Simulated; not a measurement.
Reactions of H5OPSeSi (`OP[SiH2][SeH]`).

Gas-phase electronic energies from the program, PBE0-D4/def2-TZVP geometries. CCSD(T)/CBS is the MP2 limit (def2-TZVPP, def2-QZVPP) plus CCSD(T) − MP2 in def2-TZVPP, frozen cores. This one scheme is used for every species. DFT in def2-TZVPP. For Se outer-core shells are correlated without core-valence functions, which leaves a few kJ/mol of doubt a bond. Scalar relativity is left out up to krypton. One conformer a species, not always the lowest.

| reaction | CCSD/CBS(def2) (kJ/mol) | r2SCAN-D4 (kJ/mol) | CCSD(T)/CBS(def2) (kJ/mol) |
| --- | --- | --- | --- |
| `OP[SiH2][SeH]` + `[CH3][AlH][OH]` → `[CH3][AlH][SiH2][SeH]` + `OPO` | 110 | 113 | 111 |
| `OP[SiH2][SeH]` + `CC[SiH3]` → `CC[SiH2]PO` + `[SiH3][SeH]` | 0 | 1 | 0 |
| `OP[SiH2][SeH]` + PH₃ → `P[SeH]` + `OP[SiH3]` | 50 | 49 | 50 |
| `OP[SiH2][SeH]` + `O[SiH2]O` → `O[SiH2][SiH2][SeH]` + `OPO` | 88 | 84 | 86 |
| `OP[SiH2][SeH]` + `OB(Cl)Cl` → `ClB(Cl)[SeH]` + `O[SiH2]PO` | 43 | 46 | 41 |

Largest T1 diagnostic: 0.013, for `OP[SiH3]`.

Wall-clock times of runs on species here: PBE0-D4/def2-TZVP vibrational analysis (13 runs), 8.5 s to 2.5 min each. They ran on 2 to 4 threads of various AMD EPYC, Arm Neoverse and Intel Xeon processors (where recorded). Some shared hosts; development build.
